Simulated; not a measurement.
The numbers below are computed, except where a source is named.
The magnesium ion Mg4+, 8 electrons, occupied as [He] 2s2 2p3.5 3s0.5 (fractional occupations, a model configuration). Level of theory: scalar-relativistic Kohn-Sham, LDA (Slater exchange, Perdew-Wang correlation), spin-polarised, spherical densities, finite nucleus; open shells are filled with parallel spins first; Fermi nuclear charge, rms radius 3.057 fm (a radial shooting solver on a logarithmic mesh with Libxc functionals).

Unscreened Slater integrals over Kohn-Sham orbitals (hartree). They are taken over the spin-up orbitals.

| integral | value |
|---|---|
| F0(3s,3s) | 0.49035 |
| F0(3s,2p) | 0.64430 |
| G1(3s,2p) | 0.058697 |
| F0(3s,2s) | 0.63701 |
| G0(3s,2s) | 0.046541 |
| F0(3s,1s) | 0.72026 |
| G0(3s,1s) | 0.025977 |
| F0(2p,2p) | 1.5586 |
| F2(2p,2p) | 0.72578 |
| F0(2p,2s) | 1.4741 |
| G1(2p,2s) | 0.87529 |
| F0(2p,1s) | 2.1695 |
| G1(2p,1s) | 0.31283 |
| F0(2s,2s) | 1.4182 |
| F0(2s,1s) | 1.9991 |
| G0(2s,1s) | 0.16927 |
| F0(1s,1s) | 7.1822 |

Derived for the open shells (J is the average intra-shell exchange parameter used in DFT+U). 2p: J = F2/5 = 0.1452 hartree.

The calculation behind this took 3.7 s (wall time) on one thread (processor not recorded).
